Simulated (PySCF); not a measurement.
## Simulated characterisation data

Fast rotation and ring inversion assumed for equivalent nuclei, one computed conformer, no relativistic terms, no solvent model. GFN2-xTB structure; PBE0/pcSseg-1 with gauge-including orbitals; PySCF 2.14.0 with density-fitted response routines.

Referencing at the same level of theory: TMS for ¹H and ¹³C. Splittings of carbon signals by F and P are missing where no couplings were computed. Where no couplings were computed, multiplicities follow the n + 1 count of equivalent neighbours, and m marks all less simple cases (inequivalent or close neighbours, rings, F or P nearby). Shifts are as computed. Against solution values, carbons near 30 ppm lie about +3 ppm off and those near 130 ppm about +5 ppm. Of 1309 compounds with measured shifts, 239 miss one by over three times the rms of a fit or turn the order of signals round; such compounds aren't used in these exercises.

**1.** SMILES C#C[Si@@H]1CCC=C(C#N)C1, C₈H₉NSi. ¹H NMR (500 MHz, computed): δ 7.15 (m, 1H), 4.49 (m, 1H), 2.73 (m, 1H), 2.19 (m, 1H), 2.11 (m, 1H), 1.98 (d, 1H), 1.70 (m, 1H), 1.16 (m, 1H), 0.77 (m, 1H). ¹³C{¹H} NMR (computed): δ 159.0 (CH), 125.1 (C), 118.6 (C), 105.0 (CH), 88.3 (C), 26.5 (CH2), 17.7 (CH2), 11.6 (CH2).

**2.** `InChI=1S/C3H8F2Si2/c4-2(5)3-6-1-7-3/h2-3H,1,6-7H2`. ¹H NMR (500 MHz, computed): δ 6.43 (m, 1H), 5.02 (m, 2H), 4.86 (m, 2H), 1.75 (m, 1H), 0.62 (m, 1H), 0.54 (m, 1H). ¹³C{¹H} NMR (computed): δ 123.4 (CH), 26.2 (CH), -8.6 (CH2).

**3.** SMILES Cl[SiH2]c1ccco1, C₄H₅ClOSi. ¹H NMR (500 MHz, computed): δ 7.89 (m, 1H), 7.39 (m, 1H), 6.80 (m, 1H), 5.64 (s, 2H). ¹³C{¹H} NMR (computed): δ 154.7, 153.8, 131.4, 117.1.

Cost: 3 timed runs behind this (PBE0/pcSseg-1 NMR shielding; inputs of 12 to 19 atoms) took 17 s to 1.7 min of wall time each, on one thread of Arm Neoverse N1 or Intel Xeon 6975P-C (where recorded). Some hosts were shared with other jobs, which can slow a run.
